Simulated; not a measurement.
Lu4+, 67 electrons, occupied as [Xe] 4f13 (the NIST ground configuration). Method: Dirac Kohn-Sham, revPBE, spin-unpolarised, spherical densities, point nucleus; open shells are shared between the two j in proportion to 2j + 1; computed with a radial shooting solver on a logarithmic mesh with Libxc functionals.

Radial electron density D(r) = 4 pi r^2 rho(r):

r (bohr)  D(r) (e/bohr)
0.002461          24.82
0.00323           35.42
0.004274          49.29
0.005656          65.43
0.007423          81.27
0.009822          94.17
0.01289           99.55
0.01706           96.32
0.02257           89.32
0.02963           89.86
0.0392            105.5
0.05145           124.8
0.06808           125.1
0.09007           105.1
0.1182            100.5
0.1564            115.8
0.2053            101.9
0.2717            63.50
0.3595            60.35
0.4718            67.02
0.6243            45.72
0.8195            24.19
1.084             14.81
1.435             8.056
1.883             2.661
2.491            0.4212
3.27            0.03021
4.327         0.0006242

D(r) has 4 maxima, at r = 0.0133, 0.0594, 0.165, 0.446 bohr, and minima at 0.0259, 0.107, 0.316 bohr, inside which lie 2.03, 11.11, 29.81 electrons.

Run time: the calculation behind this took 0.17 s (wall time) on one thread (processor not recorded).
